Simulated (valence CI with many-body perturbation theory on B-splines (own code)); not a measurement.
Og CIII: electric-dipole lines

Calculated by relativistic CI+MBPT: six valence electrons over a frozen Dirac-Fock core [Ne], a basis of 9 s, 9 p, 8 d, 6 f, 3 g, 1 h functions for each j, with the one-electron correlation potential Σ1 (screened to all orders), the two-electron term Σ2, the three-electron term Σ3, Breit, model QED; selected single and double excitations, second order for the rest, scaled by the run's own slope (own B-spline code, finite nucleus).

The last digits are not significant, and no measured levels were compared; by estimate large intervals hold to a few tenths of a per cent, small ones and those within an open d or f shell to about a per cent. Among the levels kept, up to 1800 cm⁻¹ of a level comes from second order outside the variational space, and about a tenth of that is noise between levels of different J, which matters for small intervals. The start configuration was taken from a lighter ion of the sequence.

Lines 151 to 195 of 195 in falling wavelength, among levels below 368.22 Ry, chosen from the strongest by gf and those to the six lowest levels. Wavelengths and rates use the calculated energies. Electric multipoles are in the length gauge with retardation, E1 and E2 with the static RPA response of the core. Weak lines are less certain than strong ones. Lines between different terms over intervals too small for the method are left out, as are lines whose strength nearly cancels. The highest levels of a list are the least certain.

Levels are named by their leading jj configuration (3d3/2^4 stands for four electrons in 3d with j = 3/2), which in mixed levels can hold well under half, so a name can repeat and another be missing. Letters in brackets count levels of one name in rising energy.

| λ vac (Å) | Upper | Lower | A (s⁻¹) | log gf | Branch % |
| --- | --- | --- | --- | --- | --- |
| 2.830 | (3s 3p1/2^2 3p3/2^2 3d3/2) J=3 [a] | (3s^2 3p1/2^2 3p3/2 3d3/2) J=2 | 5.62e+13 | -0.33 | 94.6 |
| 2.825 | (3s 3p1/2^2 3p3/2^3) J=1 | (3s^2 3p1/2^2 3p3/2^2) J=0 | 3.17e+13 | -0.94 | 32.5 |
| 2.822 | (3s 3p1/2^2 3p3/2^3) J=2 | (3s^2 3p1/2^2 3p3/2^2) J=2 | 1.07e+14 | -0.20 | 99.9 |
| 2.819 | (3s 3p1/2^2 3p3/2^2 3d3/2) J=1 [b] | (3s^2 3p1/2^2 3p3/2 3d3/2) J=0 | 6.68e+11 | -2.62 | 0.6 |
| 2.818 | (3s 3p1/2^2 3p3/2^2 3d3/2) J=1 [b] | (3s^2 3p1/2^2 3p3/2 3d3/2) J=1 | 1.93e+12 | -2.16 | 1.6 |
| 2.810 | (3s 3p1/2^2 3p3/2^2 3d3/2) J=2 [b] | (3s^2 3p1/2^2 3p3/2 3d3/2) J=1 | 3.19e+13 | -0.72 | 37.4 |
| 2.808 | (3s 3p1/2^2 3p3/2^2 3d3/2) J=2 [b] | (3s^2 3p1/2^2 3p3/2 3d3/2) J=3 | 2.43e+12 | -1.84 | 2.8 |
| 2.807 | (3s 3p1/2^2 3p3/2^2 3d3/2) J=1 [b] | (3s^2 3p1/2^2 3p3/2 3d3/2) J=2 | 1.16e+14 | -0.39 | 97.5 |
| 2.805 | (3s 3p1/2^2 3p3/2^2 3d3/2) J=0 | (3s^2 3p1/2^2 3p3/2 3d3/2) J=1 | 1.25e+14 | -0.83 | 99.6 |
| 2.804 | (3s^2 3p1/2 3p3/2^2 3d3/2) J=1 [a] | (3s^2 3p1/2^2 3p3/2^2) J=0 | 2.15e+13 | -1.12 | 39.8 |
| 2.803 | (3s 3p1/2^2 3p3/2^2 3d3/2) J=1 [c] | (3s^2 3p1/2^2 3p3/2 3d3/2) J=0 | 3.49e+13 | -0.91 | 49.0 |
| 2.803 | (3s 3p1/2^2 3p3/2^2 3d3/2) J=3 [b] | (3s^2 3p1/2^2 3p3/2 3d3/2) J=3 | 1.16e+14 | -0.02 | 62.5 |
| 2.802 | (3s 3p1/2^2 3p3/2^2 3d3/2) J=1 [c] | (3s^2 3p1/2^2 3p3/2 3d3/2) J=1 | 3.07e+13 | -0.97 | 43.1 |
| 2.801 | (3s 3p1/2^2 3p3/2^3) J=1 | (3s^2 3p1/2^2 3p3/2^2) J=2 | 6.58e+13 | -0.63 | 67.2 |
| 2.799 | (3s 3p1/2^2 3p3/2^2 3d3/2) J=2 [b] | (3s^2 3p1/2^2 3p3/2 3d3/2) J=2 | 5.05e+13 | -0.53 | 59.3 |
| 2.797 | (3s 3p1/2^2 3p3/2^2 3d3/2) J=2 [c] | (3s^2 3p1/2^2 3p3/2 3d3/2) J=1 | 1.35e+12 | -2.10 | 1.1 |
| 2.796 | (3s 3p1/2^2 3p3/2^2 3d3/2) J=2 [c] | (3s^2 3p1/2^2 3p3/2 3d3/2) J=3 | 1.16e+14 | -0.17 | 97.1 |
| 2.793 | (3s 3p1/2^2 3p3/2^2 3d3/2) J=3 [b] | (3s^2 3p1/2^2 3p3/2 3d3/2) J=2 | 6.95e+13 | -0.24 | 37.3 |
| 2.791 | (3s 3p1/2^2 3p3/2^2 3d3/2) J=1 [c] | (3s^2 3p1/2^2 3p3/2 3d3/2) J=2 | 5.26e+12 | -1.73 | 7.4 |
| 2.786 | (3s 3p1/2^2 3p3/2^2 3d3/2) J=2 [c] | (3s^2 3p1/2^2 3p3/2 3d3/2) J=2 | 1.51e+12 | -2.06 | 1.3 |
| 2.786 | (3s^2 3p1/2 3p3/2^2 3d3/2) J=2 [a] | (3s^2 3p1/2^2 3p3/2^2) J=2 | 4.47e+11 | -2.58 | 48.8 |
| 2.781 | (3s^2 3p1/2 3p3/2^2 3d3/2) J=1 [a] | (3s^2 3p1/2^2 3p3/2^2) J=2 | 3.21e+13 | -0.95 | 59.4 |
| 2.779 | (3s^2 3p1/2 3p3/2^2 3d3/2) J=3 [a] | (3s^2 3p1/2^2 3p3/2^2) J=2 | 3.36e+12 | -1.57 | 87.6 |
| 2.776 | (3s^2 3p1/2 3p3/2 3d3/2^2) J=3 | (3s^2 3p1/2^2 3p3/2 3d3/2) J=3 | 3.44e+13 | -0.56 | 16.1 |
| 2.775 | (3s^2 3p1/2 3p3/2 3d3/2^2) J=4 | (3s^2 3p1/2^2 3p3/2 3d3/2) J=3 | 1.04e+14 | 0.04 | 99.9 |
| 2.773 | (3s^2 3p1/2 3p3/2 3d3/2^2) J=1 [a] | (3s^2 3p1/2^2 3p3/2 3d3/2) J=0 | 1.70e+14 | -0.23 | 52.2 |
| 2.772 | (3s^2 3p1/2 3p3/2 3d3/2^2) J=1 [a] | (3s^2 3p1/2^2 3p3/2 3d3/2) J=1 | 1.54e+14 | -0.27 | 47.4 |
| 2.769 | (3s^2 3p1/2 3p3/2 3d3/2^2) J=2 [a] | (3s^2 3p1/2^2 3p3/2 3d3/2) J=1 | 2.14e+14 | 0.09 | 48.9 |
| 2.768 | (3s^2 3p1/2 3p3/2 3d3/2^2) J=2 [a] | (3s^2 3p1/2^2 3p3/2 3d3/2) J=3 | 4.90e+12 | -1.55 | 1.1 |
| 2.767 | (3s^2 3p1/2 3p3/2 3d3/2^2) J=3 | (3s^2 3p1/2^2 3p3/2 3d3/2) J=2 | 1.79e+14 | 0.16 | 83.8 |
| 2.761 | (3s^2 3p1/2 3p3/2 3d3/2^2) J=1 [a] | (3s^2 3p1/2^2 3p3/2 3d3/2) J=2 | 1.05e+12 | -2.44 | 0.3 |
| 2.758 | (3s^2 3p1/2 3p3/2 3d3/2^2) J=2 [a] | (3s^2 3p1/2^2 3p3/2 3d3/2) J=2 | 2.19e+14 | 0.10 | 49.9 |
| 2.755 | (3s^2 3p1/2 3p3/2^2 3d3/2) J=2 [b] | (3s^2 3p1/2^2 3p3/2^2) J=2 | 1.50e+13 | -1.07 | 97.7 |
| 2.738 | (3s^2 3p1/2 3p3/2^2 3d3/2) J=1 [b] | (3s^2 3p1/2^2 3p3/2^2) J=0 | 2.06e+13 | -1.16 | 4.4 |
| 2.735 | (3s^2 3p1/2 3p3/2^2 3d3/2) J=3 [b] | (3s^2 3p1/2^2 3p3/2^2) J=2 | 3.08e+14 | 0.38 | 99.8 |
| 2.729 | (3s^2 3p1/2 3p3/2 3d3/2^2) J=1 [b] | (3s^2 3p1/2^2 3p3/2 3d3/2) J=0 | 1.23e+13 | -1.39 | 3.3 |
| 2.728 | (3s^2 3p1/2 3p3/2 3d3/2^2) J=1 [b] | (3s^2 3p1/2^2 3p3/2 3d3/2) J=1 | 1.74e+14 | -0.24 | 47.4 |
| 2.726 | (3s^2 3p1/2 3p3/2 3d3/2^2) J=2 [b] | (3s^2 3p1/2^2 3p3/2 3d3/2) J=1 | 1.20e+14 | -0.18 | 27.6 |
| 2.725 | (3s^2 3p1/2 3p3/2^2 3d3/2) J=1 [c] | (3s^2 3p1/2^2 3p3/2^2) J=0 | 4.30e+14 | 0.16 | 63.1 |
| 2.725 | (3s^2 3p1/2 3p3/2 3d3/2^2) J=2 [b] | (3s^2 3p1/2^2 3p3/2 3d3/2) J=3 | 2.86e+12 | -1.80 | 0.7 |
| 2.725 | (3s^2 3p1/2 3p3/2^2 3d3/2) J=2 [c] | (3s^2 3p1/2^2 3p3/2^2) J=2 | 4.74e+14 | 0.42 | 99.9 |
| 2.718 | (3s^2 3p1/2 3p3/2 3d3/2^2) J=1 [b] | (3s^2 3p1/2^2 3p3/2 3d3/2) J=2 | 1.80e+14 | -0.22 | 49.1 |
| 2.716 | (3s^2 3p1/2 3p3/2^2 3d3/2) J=1 [b] | (3s^2 3p1/2^2 3p3/2^2) J=2 | 4.43e+14 | 0.17 | 95.5 |
| 2.716 | (3s^2 3p1/2 3p3/2 3d3/2^2) J=2 [b] | (3s^2 3p1/2^2 3p3/2 3d3/2) J=2 | 3.10e+14 | 0.23 | 71.7 |
| 2.703 | (3s^2 3p1/2 3p3/2^2 3d3/2) J=1 [c] | (3s^2 3p1/2^2 3p3/2^2) J=2 | 2.52e+14 | -0.08 | 36.9 |

**Question.** How does gf follow from A for the line at 2.818 Å?

**Answer.** gf = 1.4992 × (2J+1)_upper × A / σ², with σ = 35491086 cm⁻¹ and 2J+1 = 3: gf = 0.00689.

Timing: the run behind this needed 8.4 min on one thread of Intel Xeon at 2.3 GHz. The host was shared with other jobs, which can slow a run.
